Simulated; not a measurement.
`BC(C)(F)[SiH3]` + `CC=N` → `BN=CC` + `CC(F)[SiH3]`  (ligand exchange at a B–C bond)

Program: an electronic-structure code. Geometries: PBE0-D4/def2-TZVP. ΔE: electronic, gas phase. CCSD(T)/CBS adds triple-zeta CCSD(T) − MP2 to the extrapolated MP2 energy (def2 sets, frozen cores). DFT in def2-TZVPP. HSE06 is defined as in plane-wave codes. One conformer a species, not always the lowest.

(1) Is it downhill or uphill in electronic energy at CCSD(T)/CBS, and by how much? (Best estimate.)

(2) What do these levels give: revPBE-D4, r2SCANh-D4, HSE06-D4, BLYP, r2SCANh, HSE06, LC-ωPBE, HF/def2-SVP, HF/def2-TZVPP, MP2/def2-TZVPP, SCS-MP2/def2-TZVPP, HF/CBS(def2)? (Best estimate.)

Largest T1 diagnostic among the species: 0.015.

Answers

(1) The program gave: Downhill: ΔE = -110.5 kJ/mol.

(2) Computed: revPBE-D4 -112.2, r2SCANh-D4 -116.0, HSE06-D4 -114.7, BLYP -133.3, r2SCANh -116.8, HSE06 -117.5, LC-ωPBE -116.0, HF/def2-SVP -136.5, HF/def2-TZVPP -125.5, MP2/def2-TZVPP -111.8, SCS-MP2/def2-TZVPP -114.2, HF/CBS(def2) -125.8 kJ/mol.

From BLYP to BHLYP (50 % exact exchange), in def2-TZVPP and without D4, ΔE moves by +6.4 kJ/mol. In def2-TZVPP, CCSD(T) changes the Hartree–Fock value by +15.2 kJ/mol (the triples alone add +2.1 kJ/mol) and MP2 changes it by +13.7 kJ/mol. At CCSD(T), def2-SVP lies −17.1 kJ/mol from the extrapolated value and def2-TZVPP +0.2 kJ/mol.

Wall times of runs on species here (8 to 13 atoms): revPBE-D4/def2-TZVPP single point (4 runs), 0.85 to 3 s each; PBE0-D4/def2-TZVP vibrational analysis (4 runs), 29 s to 3.2 min each. They ran on 2 to 4 threads of various AMD EPYC and Arm Neoverse processors (where recorded). Some hosts were shared, so the times are rough. The program was a development build.
